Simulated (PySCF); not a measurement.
Ground-state electric properties of a mixed set of molecules.

All values: PBE0/def2-SVPD (PySCF) at GFN2-xTB geometries, gas phase, one conformer each. Core orbitals are frozen in the response; Δα² is half the sum of the squared differences of the principal polarisabilities.

Problem. Rank by dipole moment, highest first.
A. `[CH2:1]=[C:2]=[C:3]([CH3:4])[C:5](=[O:6])[C:7]([F:8])([F:9])[F:10]` with C2–C3–C5–O6 -179°
B. `[CH:1]#[C:2]/[CH:3]=[C:4](\[C:5]#[CH:6])[O:7][CH3:8]` with C3–C4–O7–C8 180°
C. `[CH3:1][C:2](=[O:3])[O:4][C:5](=[O:6])[CH2:7][O:8][CH:9]=[O:10]` with C1–C2–O4–C5 -164°, C2–O4–C5–O6 11°, O4–C5–C7–O8 -169°, C5–C7–O8–C9 69°, C7–O8–C9–O10 5°
D. `[CH3:1][CH2:2][CH2:3][C:4]([CH3:5])([CH3:6])[F:7]` with C1–C2–C3–C4 -172°, C2–C3–C4–C5 179°
E. `C1(=O)C=C(CC1)C(F)(F)F`
F. `C#CC1=CC=C/C1=C/C`

Solution. C (4.32 D), A (3.98 D), E (2.29 D), B (2.12 D), D (1.83 D), F (1.49 D).

Problem. Rank by HOMO energy, highest first.
A. `C(=C\C#C)/[C@H]1[C@@H](C1)C#C`
B. `CCCC(C)(C)F`
C. `C=C=C=CCOC(F)(F)F`
D. `C1=C/C(=C/C)C(C#C)=C1`
E. `C=C=C(C)C(=O)C(F)(F)F`
F. `C1(=O)C=CC[C@@H]1C(F)(F)F`

Solution. D (-6.06 eV), A (-6.65 eV), C (-7.17 eV), F (-7.75 eV), E (-8.16 eV), B (-8.76 eV).

Problem. Rank by mean static polarisability, lowest first.
A. `C#CC1=CC=C/C1=C/C`
B. `C(#C)/C=C(/OC)C#C`
C. `O=C1C=C(C(F)(F)F)CC1`
D. `O=C1C=CC[C@@H]1C(F)(F)F`
E. `C=C=C(C)C(=O)C(F)(F)F`
F. `CC(=O)OC(=O)COC=O`

Solution. D (10.59 Å³), C (10.86 Å³), F (11.17 Å³), E (11.94 Å³), B (13.64 Å³), A (16.36 Å³).

All values together:

```json
{"SMILES": "C#C/C=C(\\C#C)OC", "formula": "C7H6O", "μ (D)": "2.12", "HOMO (eV)": "-6.26", "LUMO (eV)": "-1.42", "α (Å³)": "13.64", "Δα (Å³)": "9.96", "electrons": "56", "α per electron (Å³)": "0.243"}
{"SMILES": "C#C/C=C/[C@@H]1C[C@H]1C#C", "formula": "C9H8", "μ (D)": "0.90", "HOMO (eV)": "-6.65", "LUMO (eV)": "-0.95", "α (Å³)": "16.65", "Δα (Å³)": "14.62", "electrons": "62", "α per electron (Å³)": "0.269"}
{"SMILES": "C=C=C=CCOC(F)(F)F", "formula": "C6H5F3O", "μ (D)": "2.55", "HOMO (eV)": "-7.17", "LUMO (eV)": "-1.77", "α (Å³)": "12.97", "Δα (Å³)": "11.29", "electrons": "76", "α per electron (Å³)": "0.171"}
{"SMILES": "CC(=O)OC(=O)COC=O", "formula": "C5H6O5", "μ (D)": "4.32", "HOMO (eV)": "-8.22", "LUMO (eV)": "-1.21", "α (Å³)": "11.17", "Δα (Å³)": "3.71", "electrons": "76", "α per electron (Å³)": "0.147"}
{"SMILES": "C=C=C(C)C(=O)C(F)(F)F", "formula": "C6H5F3O", "μ (D)": "3.98", "HOMO (eV)": "-8.16", "LUMO (eV)": "-2.36", "α (Å³)": "11.94", "Δα (Å³)": "7.74", "electrons": "76", "α per electron (Å³)": "0.157"}
{"SMILES": "O=C1C=C(C(F)(F)F)CC1", "formula": "C6H5F3O", "μ (D)": "2.29", "HOMO (eV)": "-7.75", "LUMO (eV)": "-2.23", "α (Å³)": "10.86", "Δα (Å³)": "5.30", "electrons": "76", "α per electron (Å³)": "0.143"}
{"SMILES": "CCCC(C)(C)F", "formula": "C6H13F", "μ (D)": "1.83", "HOMO (eV)": "-8.76", "LUMO (eV)": "0.65", "α (Å³)": "11.12", "Δα (Å³)": "2.45", "electrons": "58", "α per electron (Å³)": "0.192"}
{"SMILES": "C#CC1=CC=C/C1=C/C", "formula": "C9H8", "μ (D)": "1.49", "HOMO (eV)": "-6.06", "LUMO (eV)": "-2.09", "α (Å³)": "16.36", "Δα (Å³)": "11.25", "electrons": "62", "α per electron (Å³)": "0.264"}
{"SMILES": "O=C1C=CC[C@@H]1C(F)(F)F", "formula": "C6H5F3O", "μ (D)": "4.79", "HOMO (eV)": "-7.75", "LUMO (eV)": "-1.96", "α (Å³)": "10.59", "Δα (Å³)": "4.04", "electrons": "76", "α per electron (Å³)": "0.139"}
```

Conformers: `[CH:1]#[C:2]/[CH:3]=[C:4](\[C:5]#[CH:6])[O:7][CH3:8]` with C3–C4–O7–C8 180°; `[CH:1]#[C:2]/[CH:3]=[CH:4]/[C@@H:5]1[CH2:6][C@H:7]1[C:8]#[CH:9]` with C3–C4–C5–C6 -150°; `[CH2:1]=[C:2]=[C:3]=[CH:4][CH2:5][O:6][C:7]([F:8])([F:9])[F:10]` with C3–C4–C5–O6 7°, C4–C5–O6–C7 88°; `[CH3:1][C:2](=[O:3])[O:4][C:5](=[O:6])[CH2:7][O:8][CH:9]=[O:10]` with C1–C2–O4–C5 -164°, C2–O4–C5–O6 11°, O4–C5–C7–O8 -169°, C5–C7–O8–C9 69°, C7–O8–C9–O10 5°; `[CH2:1]=[C:2]=[C:3]([CH3:4])[C:5](=[O:6])[C:7]([F:8])([F:9])[F:10]` with C2–C3–C5–O6 -179°; `[CH3:1][CH2:2][CH2:3][C:4]([CH3:5])([CH3:6])[F:7]` with C1–C2–C3–C4 -172°, C2–C3–C4–C5 179°.

Problem. How closely does the mean polarisability follow the number of electrons in this set?

Solution. The correlation coefficient is -0.54; α per electron runs from 0.139 to 0.269 Å³.

Time and hardware: 9 timed runs behind this (TDDFT PBE0/def2-SVPD; inputs of 14 to 20 atoms) needed 35 to 63 s of wall time each (median 49 s), on one thread of various AMD EPYC, Arm Neoverse and Intel Xeon processors. The hosts were shared with other jobs, which can slow a run.
